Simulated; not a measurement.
The numbers below are computed, except where a source is named.
Effect of the nuclear size on neutral seaborgium, [Rn] 5f14 6d4 7s2. Code: a radial shooting solver on a logarithmic mesh with Libxc functionals. Model: Dirac Kohn-Sham, relativistic LDA (MacDonald-Vosko exchange, VWN5 correlation), spin-unpolarised, spherical densities, finite nucleus; open shells are shared between the two j in proportion to 2j + 1; Fermi nuclear charge, rms radius 5.97 fm. The rms radius is varied about that value; shifts are against it.

| rms radius (fm) | total energy shift (eV) | density at nucleus (e/bohr^3) | 1s1/2 shift (meV) | 2s1/2 shift (meV) | 6s1/2 shift (meV) | 6p1/2 shift (meV) | 7s1/2 shift (meV) | 6d5/2 shift (meV) | 7p1/2 (empty) shift (meV) |
|---|---|---|---|---|---|---|---|---|---|
| 5.1611 | -362 | 2.256e+07 | -132000 | -26100 | -107 | -7.01 | -9.04 | 4.41 | 1.08 |
| 5.6444 | -146 | 2.1e+07 | -53300 | -10500 | -43.1 | -2.84 | -3.64 | 1.78 | 0.437 |
| 5.9666 | 0 | 2.009e+07 | 0.000 | 0.000 | 0.000 | 0.000 | 0.000 | 0.000 | 0.000 |
| 6.1993 | 107 | 1.948e+07 | 38900 | 7680 | 31.4 | 2.08 | 2.65 | -1.30 | -0.318 |
| 7.0048 | 482 | 1.766e+07 | 176000 | 34700 | 142 | 9.48 | 12.0 | -5.87 | -1.44 |

Slopes of the eigenvalues against <r^2> in GHz/fm^2, as finite differences over the two radii next to the reference (eigenvalue slopes, not the field-shift constants of lines): 1s1/2 3390000, 2s1/2 670000, 6s1/2 2740, 6p1/2 181, 7s1/2 232, 6d5/2 -113, 7p1/2 (empty) -27.8.

Time and hardware: 5 timed runs behind this needed 0.33 s of wall time each, on one thread (processor not recorded).
